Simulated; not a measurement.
A set of 12 reactions (ligand exchange), with CCSD(T)/CBS values in kJ/mol:

```json
{"reaction": "`[Cl][Mg][Br]` + HCl → `[Cl][Mg][Cl]` + HBr", "ΔE": "9.3"}
{"reaction": "`BN[SiH2]C=C` + `O[SiH](O)[SiH3]` → `BO[SiH](O)[SiH3]` + `C=C[SiH2]N`", "ΔE": "5.2"}
{"reaction": "`COB[SiH2][SiH3]` + `OB(S)Cl` → `[SiH3]OB(S)Cl` + `COB[SiH3]`", "ΔE": "-76.0"}
{"reaction": "`BB[O][AlH2]` + `NC#C[SiH3]` → `[AlH2][NH]C#C[SiH3]` + `BBO`", "ΔE": "27.8"}
{"reaction": "`C[SiH](N)O` + `N[SiH](O)F` → `C[Si@H](O)N[Si@@H](O)F` + NH₃", "ΔE": "-18.2"}
{"reaction": "`OB(O)O[SiH3]` + `[OH][GeH3]` → `OB(O)[O][GeH3]` + `O[SiH3]`", "ΔE": "-5.4"}
{"reaction": "`[F][Sn]([F])([F])[GeH3]` + `N=C=O` → `O=C=[N][GeH3]` + `[F][SnH]([F])[F]`", "ΔE": "27.2"}
{"reaction": "`FCC([SiH3])Cl` + `[CH3][Al]([F])[SH]` → `[CH3][Al]([F])[S][SiH3]` + `FCCCl`", "ΔE": "-73.7"}
{"reaction": "`N[SiH2]C[SeH]` + `N[SiH](N)F` → `N[SiH2]N[SiH](N)F` + `C[SeH]`", "ΔE": "-65.0"}
{"reaction": "`CBNC[SiH3]` + `[SiH3]S` → `CBS[SiH3]` + `NC[SiH3]`", "ΔE": "55.9"}
{"reaction": "`CO[SiH](F)OC` + `S[SiH2]Cl` → `CO[SiH](F)S[SiH2]Cl` + CH₃OH", "ΔE": "49.0"}
{"reaction": "`C=C([SiH3])SC` + `OB1N[SiH2]1` → `[SiH3]OB1N[SiH2]1` + `C=CSC`", "ΔE": "-94.8"}
```

Gas-phase electronic energies from the program, PBE0-D4/def2-TZVP geometries. CCSD(T)/CBS is the MP2 limit (def2-TZVPP, def2-QZVPP) plus CCSD(T) − MP2 in def2-TZVPP, frozen cores. This one scheme is used for every species. DFT in def2-TZVPP. B3LYP here is the variant with VWN-RPA as its local correlation; programs differ in this. def2 core potentials past Kr. For Br, Ge, Mg, Se, Sn outer-core shells are correlated without core-valence functions, which leaves a few kJ/mol of doubt a bond. Scalar relativity is left out up to krypton. Each species was taken in one conformer, which may not be the lowest.

Task: Give the mean, mean absolute and largest difference (level minus CCSD(T)/CBS, kJ/mol) for: r2SCAN-D4, PBE0-D4, B3LYP-D4, ωB97X-V, ωB97M-V, B2PLYP, r2SCAN, HF/def2-TZVPP, MP2/def2-TZVPP, SCS-MP2/def2-TZVPP, CCSD/def2-TZVPP, CCSD(T)/def2-TZVPP, HF/def2-QZVPP, MP2/def2-QZVPP. (Estimate.)

Result: Computed: 
```
             level  mean  mean absolute  largest
         r2SCAN-D4   1.2            2.1      9.8
           PBE0-D4   2.1            4.4     19.4
          B3LYP-D4   0.6            2.7      5.9
           ωB97X-V  -0.1            1.9     -6.0
           ωB97M-V   0.4            1.3      2.9
            B2PLYP   0.3            3.2      8.2
            r2SCAN   1.5            2.1      9.9
     HF/def2-TZVPP  -4.6           13.6    -29.9
    MP2/def2-TZVPP  -1.9            2.4    -10.5
SCS-MP2/def2-TZVPP  -2.5            3.8    -16.3
   CCSD/def2-TZVPP  -0.7            3.3    -12.2
CCSD(T)/def2-TZVPP  -0.6            2.4    -10.3
     HF/def2-QZVPP  -4.9           14.2    -30.0
    MP2/def2-QZVPP  -1.7            1.9     -7.1
```

The largest T1 diagnostic in the set is 0.018, for `N=C=O` (customary mark 0.02).

CCSD(T)/CBS is a level of theory with its own doubt, and the functionals carry their triple-zeta basis error, so these figures describe this set and don't rank the functionals.

Wall-clock times of runs on species here (2 to 15 atoms): PBE0-D4/def2-TZVPP single point (48 runs), 0.2 to 8.5 s each on 2 to 4 threads, plus one NVIDIA H100 GPU for 4 of the runs; r2SCAN-D4/def2-TZVPP single point (48 runs), 0.6 to 12 s each on 2 to 4 threads, plus one NVIDIA H100 GPU for 4 of the runs; B97M-V/def2-TZVPP single point (36 runs), 0.7 to 21 s each on 2 to 4 threads, plus one NVIDIA H100 GPU for one of the runs; CCSD(T)/def2-QZVPP single point (11 runs), 0.95 to 87 s each on 2 to 4 threads, plus one NVIDIA H100 GPU for 4 of the runs; PBE0-D4/def2-TZVP relaxation (48 runs), 0.65 s to 2.8 min each on 2 to 4 threads, plus one NVIDIA H100 GPU for 5 of the runs; PBE0-D4/def2-TZVP vibrational analysis (35 runs), 1.5 s to 5.3 min each on 2 to 4 threads, plus one NVIDIA H100 GPU for one of the runs. They ran on various AMD EPYC, Arm Neoverse and Intel Xeon processors (where recorded). Some hosts and some GPUs were shared with other jobs. The program was a development build.
